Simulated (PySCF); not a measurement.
CHO, charge +1, singlet, geometry from GFN2-xTB (a state made from the parent by changing its charge); PBE-D3ZERO/cc-pVTZ in PySCF.

The PySCF input:
```python
from pyscf import gto, scf, dft

mol = gto.M(
    atom='''
C    -0.000000   -0.000000   -0.508461
O     0.000000    0.000000    0.582131
H    -0.000000   -0.000000   -1.606281
''',
    basis='cc-pvtz',
    charge=1,
    spin=0,
    verbose=5,
)

mf = dft.RKS(mol)
mf.xc = 'pbe'
mf.disp = 'd3zero'
mf.kernel()
mf.analyze()
```

It wrote (shortened):

```
PySCF version 2.14.0

[INPUT] verbose = 5
[INPUT] max_memory = 4000
[INPUT] num. atoms = 3
[INPUT] num. electrons = 14
[INPUT] charge = 1
[INPUT] spin (= nelec alpha-beta = 2S) = 0
[INPUT] symmetry False subgroup None
[INPUT] Mole.unit = angstrom
[INPUT] Symbol           X                Y                Z      unit          X                Y                Z       unit  Magmom
[...]
[INPUT] ---------------- BASIS SET ----------------
[INPUT] l, kappa, [nprim/nctr], expnt,             c_1 c_2 ...
[INPUT] O
[...]
                                2299              0.003929 -0.000895
                                522.4             0.020243 -0.004636
                                147.3             0.079181 -0.018724
                                47.55             0.230687 -0.058463
                                16.76             0.433118 -0.136463
                                6.207             0.35026 -0.17574
                                0.6882            -0.008154 0.603418
[...]
                                7.749             0.09974
                                2.28              0.310492
[...]
[INPUT] C
[...]
                                1235              0.004108 -0.000878
                                280.8             0.021087 -0.00454
                                79.27             0.081853 -0.018133
                                25.59             0.234817 -0.05576
                                8.997             0.434401 -0.126895
                                3.319             0.346129 -0.170352
                                0.3643            -0.008983 0.598684
[...]
                                4.133             0.086866
                                1.2               0.290216
[...]
[INPUT] H
[...]
                                5.095             0.045308
                                1.159             0.202822
[...]
nuclear repulsion = 28.1171900924324
number of shells = 24
number of NR pGTOs = 100
number of NR cGTOs = 74
basis = cc-pvtz
ecp = {}

******** <class 'pyscf.dft.rks.RKS'> ********
method = RKS
initial guess = minao
damping factor = 0
level_shift factor = 0
DIIS = <class 'pyscf.scf.diis.CDIIS'>
diis_start_cycle = 1
diis_space = 8
diis_damp = 0
SCF conv_tol = 1e-09
SCF conv_tol_grad = None
SCF max_cycles = 50
direct_scf = True
direct_scf_tol = 1e-13
XC library pyscf.dft.libxc version 7.1.2
    S. Lehtola, C. Steigemann, M. J. T. Oliveira, and M. A. L. Marques,  SoftwareX 7, 1–5 (2018)
[...]
converged SCF energy = -113.465362903545
Total Energy =                        -113.465362903545397
[...]
1 O 2pz         -0.00000   0.00486  -0.00910  -0.01053
1 O 3px         -0.03264  -0.00000  -0.00000  -0.00000
1 O 3py         -0.00593   0.00000   0.00000  -0.00000
1 O 3pz          0.00000   0.03707   0.18865  -0.02532
1 O 4px          0.25454  -0.00000  -0.00000   0.00000
1 O 4py          0.04623  -0.00000   0.00000  -0.00000
1 O 4pz         -0.00000  -0.24849  -0.08753  -0.28361
1 O 3dxy         0.00000   0.00000   0.00000  -0.00000
1 O 3dyz         0.05760  -0.00000   0.00000  -0.00000
1 O 3dz^2        0.00000   0.10268   0.06587   0.21344
1 O 3dxz         0.31710  -0.00000  -0.00000   0.00000
1 O 3dx2-y2     -0.00000   0.00000   0.00000  -0.00000
1 O 4dxy        -0.00000   0.00000  -0.00000  -0.00000
1 O 4dyz        -0.00258  -0.00000   0.00000  -0.00000
1 O 4dz^2        0.00000   0.49487   0.16489  -0.08160
1 O 4dxz        -0.01420  -0.00000  -0.00000   0.00000
1 O 4dx2-y2      0.00000   0.00000   0.00000   0.00000
1 O 4f-3         0.00000   0.00000  -0.00000   0.00000
1 O 4f-2         0.00000  -0.00000   0.00000  -0.00000
1 O 4f-1        -0.12980   0.00000  -0.00000   0.00000
1 O 4f+0        -0.00000  -0.53908   0.03120  -0.03708
1 O 4f+1        -0.71459   0.00000   0.00000  -0.00000
1 O 4f+2        -0.00000  -0.00000  -0.00000  -0.00000
1 O 4f+3        -0.00000  -0.00000  -0.00000  -0.00000
2 H 1s          -0.00000   0.00503   0.01335  -0.00010
2 H 2s          -0.00000   0.03546   0.17897  -0.03874
2 H 3s          -0.00000  -0.10766   0.09420   0.09938
2 H 2px         -0.12875   0.00000   0.00000  -0.00000
2 H 2py         -0.02339  -0.00000  -0.00000  -0.00000
2 H 2pz         -0.00000   0.03660   0.49090   0.03660
2 H 3px          0.13520  -0.00000  -0.00000   0.00000
2 H 3py          0.02456  -0.00000   0.00000  -0.00000
2 H 3pz          0.00000  -0.14571  -0.09444   0.03376
2 H 3dxy        -0.00000  -0.00000  -0.00000   0.00000
2 H 3dyz        -0.02133  -0.00000  -0.00000   0.00000
2 H 3dz^2       -0.00000  -0.03093   0.17122   0.04216
2 H 3dxz        -0.11746   0.00000   0.00000  -0.00000
2 H 3dx2-y2      0.00000  -0.00000   0.00000  -0.00000
 ** Mulliken pop on meta-lowdin orthogonal AOs  **
 ** Mulliken pop  **
 ** Mulliken atomic charges  **
charge of    0C =      0.55637
charge of    1O =      0.13339
charge of    2H =      0.31024

WARN: System has nonzero charge 1; the dipole moment is origin-dependent.
Location of origin: [0. 0. 0.]

Dipole moment(X, Y, Z, Debye):  0.00000,  0.00000, -3.53363
```
